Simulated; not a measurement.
Neutral curium inside a hard spherical wall (all orbitals vanish at R), configuration held at [Rn] 5f7 6d1 7s2 and not refilled when levels cross. Method: scalar-relativistic Kohn-Sham, r2SCAN, spin-polarised, spherical densities, finite nucleus; open shells are filled with parallel spins first (spin-orbit coupling, left out, can overturn this in heavy ions); meta-GGA in the generalised Kohn-Sham scheme; Fermi nuclear charge, rms radius 5.8153 fm; computed with a radial shooting solver on a logarithmic mesh with Libxc functionals. Eigenvalues in eV for spin up, with the zero of energy where the potential of the charges vanishes at infinity; a dash marks a level that is unbound or too diffuse for the functional's potential to be trusted. A positive occupied level is held by the wall or, in an anion where self-interaction has pushed it up, behind a barrier. The pressure on the wall is -dE/dV.

| R (bohr) | E (hartree) | kinetic (hartree) | e(6p) | e(5f) | e(7s) | e(6d) | e(7p, empty) | e(7d, empty) | pressure (GPa) |
|---|---|---|---|---|---|---|---|---|---|
| free | -31203.2670 | 37341.270 | -28.045 | -8.698 | -4.932 | -2.519 | -1.100 | - | 0 |
| 15 | -31203.2670 | 37341.270 | -28.044 | -8.697 | -4.931 | -2.517 | -1.088 | 1.415 | 0.000118 |
| 12 | -31203.2668 | 37341.273 | -28.021 | -8.673 | -4.914 | -2.497 | -1.020 | 2.258 | 0.00412 |
| 6 | -31203.1572 | 37341.893 | -25.789 | -6.353 | -2.584 | -0.351 | 3.616 | 14.429 | 7.18 |
| 5 | -31202.9556 | 37342.804 | -23.921 | -4.310 | 0.527 | 1.846 | 9.066 | 24.439 | 31.4 |
| 4 | -31202.2626 | 37345.828 | -20.041 | 0.150 | 9.397 | 7.186 | 23.162 | 46.526 | 187 |
| 2 | -31173.2396 | 37453.536 | 57.401 | 66.885 | 214.53 | 117.20 | 274.42 | 348.43 | 39800 |
| 1.5 | -31096.6936 | 37705.824 | 223.75 | 164.82 | 574.82 | 323.96 | 677.20 | 784.47 | 314000 |

Cost: 8 timed runs behind this took 0.38 to 0.47 s of wall time each (median 0.42 s), on one thread (processor not recorded).
